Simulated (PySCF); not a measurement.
Predicted microwave data (PBE0/pcSseg-1 in PySCF (dipole) on a GFN2-xTB geometry, gas phase) for one isomer of C9H13F:

* Rotational constants: A = 2065, B = 743.0, C = 714.1 MHz
* Dipole components: |μa| = 1.99 D, |μb| = 0.51 D, |μc| = 0.01 D
* Inertial defect: -217.22 u·Å²
* κ: -0.96

Question: Which structure is it? (One computed conformer of each.)
A. `[CH2:1]=[CH:2][C@@H:3]1[CH2:4][C@@H:5]2[CH2:6][C@:7]2([CH2:8][F:9])[CH2:10]1` with C1–C2–C3–C4 -122°, C6–C7–C8–F9 152°, C2–C3–C4–C5 -152°, C3–C4–C5–C6 83°, C4–C5–C6–C7 -96°, C5–C6–C7–C8 -113°
B. `[CH2:1]=[C:2]([CH3:3])[C:4](=[CH2:5])[C:6](=[CH2:7])[CH2:8][CH2:9][F:10]` with C1–C2–C4–C5 152°, C2–C4–C6–C7 -48°, C4–C6–C8–C9 -64°, C6–C8–C9–F10 175°
C. `[F:1]/[CH:2]=[CH:3]/[CH2:4][C@:5]12[CH2:6][CH2:7][C@H:8]([CH2:9]1)[CH2:10]2` with C2–C3–C4–C5 116°, C3–C4–C5–C6 -63°
D. `[CH2:1]=[C:2]1[CH2:3][CH2:4][CH2:5][C@@H:6]([C:7](=[CH2:8])[F:9])[CH2:10]1` with C5–C6–C7–C8 -119°, C1–C2–C3–C4 -123°, C2–C3–C4–C5 -56°, C3–C4–C5–C6 59°, C4–C5–C6–C7 180°

Answer: B. It is C=C(C)C(=C)C(=C)CCF, a near-prolate asymmetric top, point group C1. The candidates at the same level (rigid rotor, commonest isotopes):

```
                        SMILES  A (MHz)  B (MHz)  C (MHz)  μa (D)  μb (D)  μc (D)  Δ (u·Å²)  point group                        rotor
       C=C1CCC[C@@H](C(=C)F)C1     2357    868.7    752.7    0.72    0.38    1.11   -124.70           C1               asymmetric top
           C=C(C)C(=C)C(=C)CCF     2065    743.0    714.1    1.99    0.51    0.01   -217.22           C1  near-prolate asymmetric top
C=C[C@@H]1C[C@@H]2C[C@]2(CF)C1     2251    874.4    731.2    0.29    1.45    0.74   -111.40           C1               asymmetric top
    F/C=C/C[C@]12CC[C@H](C1)C2     3172    682.6    645.9    1.47    0.63    0.74   -117.31           C1  near-prolate asymmetric top
```

`C=C[C@@H]1C[C@@H]2C[C@]2(CF)C1` has B 18 % too high; `F/C=C/C[C@]12CC[C@H](C1)C2` has A 54 % too high; `C=C1CCC[C@@H](C(=C)F)C1` has B 17 % too high. No structure here is proved a minimum.

Cost: 4 timed runs behind this (PBE0/pcSseg-1 NMR shielding; inputs of 23 atoms) took 51 s to 2.4 min of wall time each, on one thread of Arm Neoverse V1 or Intel Xeon at 2.5 GHz (where recorded). Some hosts were shared, so the times are rough.
